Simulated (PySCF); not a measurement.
# ZnMePh: computed shieldings and shifts

ZnMePh, C7H8Zn, point group C1.

Geometry:
```
atom   x (Å)   y (Å)   z (Å)
 Zn1   0.001  -0.044   1.920
  C2  -0.005  -0.071   3.862
  H3   0.975  -0.376   4.262
  H4  -0.756  -0.776   4.252
  H5  -0.237   0.925   4.274
  C6   0.001  -0.005  -0.022
  C7  -1.195  -0.078  -0.757
  C8  -1.203  -0.051  -2.152
  C9  -0.003   0.051  -2.853
 C10   1.199   0.126  -2.152
 C11   1.196   0.097  -0.757
 H12  -2.157  -0.159  -0.239
 H13  -2.150  -0.109  -2.695
 H14  -0.004   0.073  -3.946
 H15   2.145   0.206  -2.694
 H16   2.158   0.157  -0.238
```

GIAO calculations in PySCF 2.14.0 with density-fitted response routines on the PBE0-D3(BJ)/def2-SVP structure: isolated species, non-relativistic, equivalent atoms averaged; basis pcSseg-1 (pcSseg-2 on Zn).

Task: Give the isotropic shieldings (ppm) with B3LYP, PBE, PBE0.

Result: 
```
             atoms                         environment  B3LYP    PBE   PBE0
               Zn1                    Zn bonded to 2 C   1499   1453   1531
                C6            carbon bonded to 2 C, Zn   28.0   32.3   35.7
            C7/C11             carbon bonded to 2 C, H   36.3   40.3   41.9
                C9             carbon bonded to 2 C, H   44.4   47.9   50.0
            C8/C10             carbon bonded to 2 C, H   45.2   48.7   50.9
                C2            carbon bonded to Zn, 3 H  193.5  193.0  199.2
           H12/H16  hydrogen on a carbon bonded to 2 C  23.96  23.72  23.70
               H14  hydrogen on a carbon bonded to 2 C  24.10  23.89  23.84
           H13/H15  hydrogen on a carbon bonded to 2 C  24.16  23.94  23.90
          H3/H4/H5   hydrogen on a carbon bonded to Zn  31.57  31.34  31.49
HOMO–LUMO gap (eV)                                   –   6.31   4.84   6.73
```

Task: And the chemical shifts, against references computed in the same way?

Result: 
| atoms | nucleus, reference | B3LYP | PBE | PBE0 |
| --- | --- | --- | --- | --- |
| C6 | 13C, TMS | 151.2 | 147.7 | 148.7 |
| C7/C11 | 13C, TMS | 142.9 | 139.7 | 142.5 |
| C9 | 13C, TMS | 134.8 | 132.1 | 134.4 |
| C8/C10 | 13C, TMS | 134.0 | 131.3 | 133.5 |
| C2 | 13C, TMS | -14.3 | -13.0 | -14.8 |
| H12/H16 | 1H, TMS | 7.42 | 7.47 | 7.57 |
| H14 | 1H, TMS | 7.28 | 7.31 | 7.42 |
| H13/H15 | 1H, TMS | 7.22 | 7.26 | 7.37 |
| H3/H4/H5 | 1H, TMS | -0.18 | -0.14 | -0.22 |

Task: Which part of the shielding of Zn1 depends on the functional?

Result: Diamagnetic: B3LYP 2526, PBE 2526, PBE0 2526 ppm; paramagnetic: B3LYP -1027, PBE -1073, PBE0 -995 ppm. The diamagnetic part, set mainly by inner electrons, hardly moves; the paramagnetic part goes with low-lying magnetically allowed excitations and carries the spread.

Task: What couplings does PBE/pcJ-1 (pcSseg-1 on Zn) (without the spin–dipole term) give?

Result: 1J(C9,H14) = 152.2, 1J(C8,H13) = 151.6, 1J(C7,H12) = 150.4, 1J(C2,H3) = 120.5, 1J(C8,C9) = 54.5, 1J(C7,C8) = 52.4, 1J(C6,C7) = 44.9, 2J(C2,C6) = 20.8, 2J(H3,H4) = -12.4, 2J(C6,H12) = 6.4, 2J(C8,H12) = 2.7, 2J(C6,C8) = -2.3, 2J(C7,H13) = 2.2, 3J(C7,C10) = 11.1 Hz (averaged over equivalent pairs; isotopes 13C, 1H).

Wall time of the runs with 16 atoms in the input: B3LYP/pcSseg-1 Zn:pcSseg-2 NMR shielding, 36 s; PBE0/pcSseg-1 Zn:pcSseg-2 NMR shielding, 48 s; PBE/pcSseg-1 Zn:pcSseg-2 NMR shielding, 52 s; PBE/pcJ-1 Zn:pcSseg-1 indirect spin-spin coupling, 62 s. They ran on one thread of Arm Neoverse V1. This isn't a like-for-like benchmark. The hosts were shared with other jobs, which can slow a run.
